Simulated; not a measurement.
Calculated with a radial shooting solver on a logarithmic mesh with Libxc functionals: scalar-relativistic Kohn-Sham, PBE, spin-unpolarised, spherical densities, finite nucleus; Fermi nuclear charge, rms radius of each element as measured or else 0.836 A^(1/3) + 0.57 fm. Response by self-consistent Sternheimer equations with the Hartree and adiabatic LDA kernel, the relativistic mass of each level held fixed and spin-orbit coupling left out. For heavy and open-shell atoms this level of theory can miss by tens of per cent. Estimate the static dipole polarisabilities of Bh3+ ([Rn] 5f14 6d4) and Ra ([Rn] 7s2) and the C6 coefficients of the three pairs.

Answer. alpha = 10.95 and 231.7 bohr^3; C6 = 77.07 (Bh3+-Bh3+), 411.3 (Bh3+-Ra), 4497 (Ra-Ra) hartree bohr^6.

Timing: of two timed runs behind this, the shorter took 0.95 s of wall time and the longer 1.1 s, on one thread (processor not recorded).
